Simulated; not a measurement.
Someone proposes this structure and relaxes it. F2H4O2Si2 (intended: SMILES O[Si](F)(F)O[SiH3]), every atom displaced at random, sigma 0.30 A.

```xyz
10

O      2.6130     0.3856    -0.8631
Si     0.8370     0.0723     0.1748
F      1.3597     0.0035     1.5681
F      0.8673    -1.5812     0.3562
O     -0.1914     1.0050    -0.6327
Si    -1.3243     0.0153    -0.6530
H      3.6694     0.5424     0.7521
H     -2.5883    -1.6780    -0.6879
H     -2.8165     1.0152    -1.1926
H     -2.4259     0.2200     1.1781
```
Charge 0, spin multiplicity 1.

Method: PBE0/def2-TZVP, restricted as run.

After 18 energy evaluations the energy has fallen by 372.1 kcal/mol and the intended bonds are there. Against the start: No longer counted as bonds: Si2–Si6 (2.32 → 3.16 Å). Newly counted as bonds: O1–H7 (1.94 → 0.96 Å), Si6–H8 (2.11 → 1.48 Å), Si6–H9 (1.88 → 1.48 Å), Si6–H10 (2.15 → 1.48 Å). The end point (C1): very flat minimum (lowest mode 8i cm⁻¹; its symmetry is not resolved).

Final geometry:
```xyz
10

O      2.2813     0.5486    -0.5177
Si     1.1572    -0.1486     0.4032
F      1.2900     0.3192     1.9070
F      1.3443    -1.7183     0.4376
O     -0.2735     0.2329    -0.1762
Si    -1.8943     0.1044    -0.3922
H      3.2040     0.4460    -0.2823
H     -2.2090    -1.2134    -0.9953
H     -2.3204     1.1940    -1.3006
H     -2.5797     0.2353     0.9166
```

Bonds are judged by distance (1.2 times the sum of covalent radii, 1.32 for bridging hydrogen, 1.5 where pieces are held stiffly; atoms across a flat four-ring of two O, N, S or halogen bridges, and doubly bridged s-block atoms, are not joined).
